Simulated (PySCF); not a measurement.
Level of theory: TPSSh-D3(BJ)/def2-TZVP // B3LYP-D3(BJ)/def2-SVP (PySCF 2.14.0). Gas-phase values, no solvent. One relaxed conformer stands for a flexible species; it need not be the lowest. Excitations are Tamm–Dancoff values on a coarser integration grid. The basis has no diffuse functions, so Rydberg states are missing or too high.

Reference species (SMILES): `c1cc(O)ccn1` (H–O–C–C torsion 0°) (neutral, multiplicity 1).

- LUMO = -0.93 eV
- S1–T1 gap (TDA) = 0.73 eV
- T1 excitation (TDA) = 4.22 eV
- HOMO = -6.58 eV

Changed species: `O=C1C=CN=CC1`.

Give the shifts of the LUMO, S1–T1 gap (TDA), T1 excitation (TDA) and HOMO.

the LUMO drops by 1.96 eV, to -2.89 eV; the S1–T1 gap (TDA) decreases by 0.39 eV, to 0.34 eV; the T1 excitation (TDA) decreases by 1.52 eV, to 2.70 eV; the HOMO goes up by 0.04 eV, to -6.54 eV.
